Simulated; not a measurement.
A set of 12 reactions (group exchange), with CCSD(T)/CBS values in kJ/mol:

```csv
reaction,ΔE
`CB(S)C(N)F` + `CSS` → `CB(S)S` + `CSC(N)F`,-69.4
`[F][Sn]([F])([F])[SeH]` + `[CH3][GaH][F]` → `[CH3][Ga]([F])[SeH]` + `[F][SnH]([F])[F]`,-34.4
`CB1O[SiH2]1` + GeH₄ → `[GeH3][B]1O[SiH2]1` + CH₄,3.1
`[NH2][Sc]([NH2])[OH]` + CH₄ → `[CH3][Sc]([NH2])[NH2]` + H₂O,198.5
`FCCl` + `C#C[SiH2]F` → `C#C[SiH](F)CF` + HCl,-39.5
`C=CN[CH2][GaH2]` + `[CH3][AlH][O][SiH3]` → `[CH3][AlH][O][SiH2][GaH2]` + `C=CNC`,21.2
`[SeH]C1=NC1` + `C=O` → `O=C[SeH]` + `C1=NC1`,-19.3
`[SeH]C1=NC1` + `O[SiH2]F` → `O[SiH](F)[SeH]` + `C1=NC1`,-90.2
`C[CH2][In]([OH])[SH]` + `N=C(N)Br` → `[OH][In]([SH])[Br]` + `CCC(=N)N`,-188.1
`[NH2][Al]([OH])[OH]` + CH₃NH₂ → `N[CH2][Al]([OH])[OH]` + NH₃,105.4
`[NH2][Al]([OH])[OH]` + `C=CCC(C)C` → `C=[CH][Al]([OH])[OH]` + `CC(C)CN`,123.0
`FC1[SiH2]S1` + CH₄ → `CC1[SiH2]S1` + H–F,-60.2
```

Calculated with an electronic-structure code (gas phase, PBE0-D4/def2-TZVP geometries, no zero-point term in ΔE). CBS: MP2 limit from def2 TZ/QZ plus the TZ coupled-cluster correction, frozen cores. This one scheme is used for every species. Functionals use def2-TZVPP. B3LYP here is the variant with VWN-RPA as its local correlation; programs differ in this. def2 core potentials past Kr. For Br, Ga, Ge, In, Sc, Se, Sn outer-core shells are correlated without core-valence functions, which leaves a few kJ/mol of doubt a bond. Scalar relativity is left out up to krypton. Each species was taken in one conformer, which may not be the lowest.

**Question.** Give the mean, mean absolute and largest difference (level minus CCSD(T)/CBS, kJ/mol) for: B3LYP-D4, ωB97X-V, ωB97M-V, r2SCAN, B3LYP, HF/def2-TZVPP, MP2/def2-TZVPP, SCS-MP2/def2-TZVPP, CCSD/def2-TZVPP, CCSD(T)/def2-TZVPP, HF/def2-QZVPP, MP2/def2-QZVPP, HF/CBS(def2), MP2/CBS(def2). (Estimate.)

**Answer.** The calculation gave: 
| level | mean | mean absolute | largest |
| --- | --- | --- | --- |
| B3LYP-D4 | 2.8 | 6.4 | 19.4 |
| ωB97X-V | 1.6 | 4.6 | 17.3 |
| ωB97M-V | 1.3 | 3.7 | 15.2 |
| r2SCAN | 2.7 | 5.4 | 22.5 |
| B3LYP | 3.2 | 9.3 | 27.7 |
| HF/def2-TZVPP | -0.9 | 13.7 | -40.4 |
| MP2/def2-TZVPP | 3.0 | 7.0 | 15.2 |
| SCS-MP2/def2-TZVPP | 3.3 | 5.2 | 12.0 |
| CCSD/def2-TZVPP | 0.3 | 3.6 | -7.9 |
| CCSD(T)/def2-TZVPP | 1.0 | 3.3 | -7.4 |
| HF/def2-QZVPP | -0.6 | 13.5 | -40.5 |
| MP2/def2-QZVPP | 2.6 | 5.7 | 13.2 |
| HF/CBS(def2) | -0.5 | 13.5 | -40.5 |
| MP2/CBS(def2) | 2.0 | 5.0 | 12.6 |

The largest T1 diagnostic in the set is 0.015, for `C=O` (customary mark 0.02).

CCSD(T)/CBS is a level of theory with its own doubt, and the functionals carry their triple-zeta basis error, so these figures describe this set and don't rank the functionals.

Wall-clock times of runs on species here (2 to 18 atoms): PBE0-D4/def2-TZVPP single point (43 runs), 0.15 to 7.5 s each on 2 to 4 threads, plus one NVIDIA H100 GPU for 5 of the runs; wB97X-V/def2-TZVPP single point (43 runs), 0.4 to 20 s each on 2 to 4 threads, plus one NVIDIA H100 GPU for 5 of the runs; MP2/def2-QZVPP single point (32 runs), 4.9 to 40 s each on 2 to 4 threads, plus one NVIDIA H100 GPU for 6 of the runs; PBE0-D4/def2-TZVP vibrational analysis (32 runs), 0.8 s to 4.4 min each on 2 to 4 threads, plus one NVIDIA H100 GPU for 2 of the runs. They ran on various AMD EPYC, Arm Neoverse and Intel Xeon processors (where recorded). Some hosts and some GPUs were shared, and the program was a development build.
